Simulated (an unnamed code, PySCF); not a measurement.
C3H12BeOSi2 (SMILES C[Si](C)(C)[Be][O][SiH3]), singlet, at a GFN2-xTB geometry (such geometries of metal compounds can be far from the true shape), with bond 13-5 at 2.4 times its length. Base run: CASSCF(2,2)/STO-3G in PySCF.

Input for PySCF:
```python
from pyscf import gto, scf, mcscf
import numpy

mol = gto.M(
    atom='''
Be    0.05562720    0.30275542   -0.62520769
Si   -0.09642721   -0.64816634    1.32578342
C    -1.78416972   -1.49772777    1.68044438
C     0.13104395    0.53268953    2.82574087
C     1.18257120   -2.04373966    1.66124119
H    -1.81544390   -1.95679372    2.66481879
H    -2.60033598   -0.78285719    1.62868579
H    -1.99082369   -2.27621163    0.95167910
H    -0.61395261    1.32310461    2.81786789
H     1.10689683    1.00919688    2.80395532
H     0.04390602    0.01269335    3.77587101
H     2.19922954   -1.66745152    1.59324532
H     0.95157684   -3.96832248   -0.08185471
H     1.06326675   -2.48242328    2.64820433
O     0.14624398    0.91811649   -1.88365627
Si    0.24840402    1.62876629   -3.33498187
H    -0.69821159    0.93275303   -4.20727348
H     1.63304097    1.46842946   -3.78046458
H    -0.11070426    3.03352384   -3.13724008
''',
    basis='sto-3g',
    verbose=4,
)

mf = scf.RHF(mol)
mf.kernel()
mc = mcscf.CASSCF(mf, 2, 2)
mc.fix_spin_(ss=0.0)
mc.kernel()
occ = numpy.linalg.eigvalsh(mc.fcisolver.make_rdm1(mc.ci, mc.ncas, mc.nelecas))[::-1]
ss = mc.fcisolver.spin_square(mc.ci, mc.ncas, mc.nelecas)[0]
print('natural occupations', occ.round(4), ' <S^2>', round(ss, 4))
```

Programs used: unnamed code, PySCF; a row that names a program was run with it.

Each row names what was changed in the base input (with any setting that the change needs).

```csv
change,ΔE vs base (mEh),natural occupations,<S^2> of the state
base,0.000,1.31 0.69,0.00
orbitals = fixed (CASCI),12.356,1.33 0.67,0.00
"active space = 2 electrons, 3 orbitals",0.000,1.31 0.69 0.00,0.00
"active space = 4 electrons, 4 orbitals",[?],[?],0.00
start = MP2 natural orbitals,0.000,1.31 0.69,0.00
correction = SC-NEVPT2,[?],1.31 0.69,0.00
code = unnamed,0.025,-,-
fix_spin_ = off,0.000,1.31 0.69,0.00
"active space = 10 electrons, 8 orbitals",[?],[?],0.00
state_average = 2 states,0.046,-,-
solver = newton,0.000,1.31 0.69,0.00
```

**Question.** Fill in the missing entries.

**Answer.** 
- active space = 4 electrons, 4 orbitals, ΔE vs base (mEh): -10.466
- active space = 4 electrons, 4 orbitals, natural occupations: 1.99 1.31 0.69 0.01
- correction = SC-NEVPT2, ΔE vs base (mEh): -305.0
- active space = 10 electrons, 8 orbitals, ΔE vs base (mEh): -34.053
- active space = 10 electrons, 8 orbitals, natural occupations: 2.00 1.99 1.97 1.97 1.31 0.69 0.04 0.04

Active orbitals are taken around the Fermi level unless the row says otherwise; CASSCF can end in different local minima, and two programs can end on different orbitals. State-averaged rows give the lowest state.
